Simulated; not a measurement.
All-electron atom: the tantalum ion Ta9+ in [Kr] 4d10 4f12 5s2 5p4 (not the ground configuration). Method: scalar-relativistic Kohn-Sham, PBEsol, spin-polarised, spherical densities, finite nucleus; open shells are filled with parallel spins first (spin-orbit coupling, left out, can overturn this in heavy ions); Fermi nuclear charge, rms radius 5.3507 fm; computed with a radial shooting solver on a logarithmic mesh with Libxc functionals.

Normalised radial functions P(r) = r R(r), r in bohr:

```
   r/bohr * 5p down (the largest magnitude, 1.12, reaches the edge; | marks zero)
 0.002048                             *
 0.002346                             *
 0.002688                             *
 0.003079                             *
 0.003528                             *
 0.004042                             *
  0.00463                             |*
 0.005305                             |*
 0.006029                             |*
 0.006908                             |*
 0.007914                             |*
 0.009067                             | *
  0.01039                             | *
   0.0119                             | *
  0.01363                             |  *
  0.01562                             |  *
   0.0179                             |   *
   0.0205                             |    *
  0.02349                             |    *
  0.02691                             |     *
  0.03083                             |      *
  0.03533                             |      *
  0.04047                             |      *
  0.04637                             |      *
  0.05312                             |     *
  0.06086                             |    *
  0.06973                             |  *
  0.07989                             *
  0.09153                          *  |
   0.1049                       *     |
   0.1201                     *       |
   0.1376                   *         |
   0.1577                   *         |
   0.1807                     *       |
    0.207                         *   |
   0.2371                             |*
   0.2717                             |     *
   0.3113                             |          *
   0.3566                             |             *
   0.4086                             |             *
   0.4643                             |          *
    0.532                             |    *
   0.6095                         *   |
   0.6983                *            |
      0.8         *                   |
   0.9166    *                        |
     1.05  *                          |
    1.203    *                        |
    1.378        *                    |
    1.579             *               |
    1.809                  *          |
    2.073                       *     |
    2.375                          *  |
    2.721                            *|
    3.117                             *
    3.571                             *
```

5p down: eigenvalue -171.23 eV, 3 radial nodes at r = 0.0803, 0.233, 0.575 bohr, <r> = 1.13 bohr, 90 % of the charge inside 1.61 bohr.

The run behind this took 0.32 s of wall time on one thread (processor not recorded).
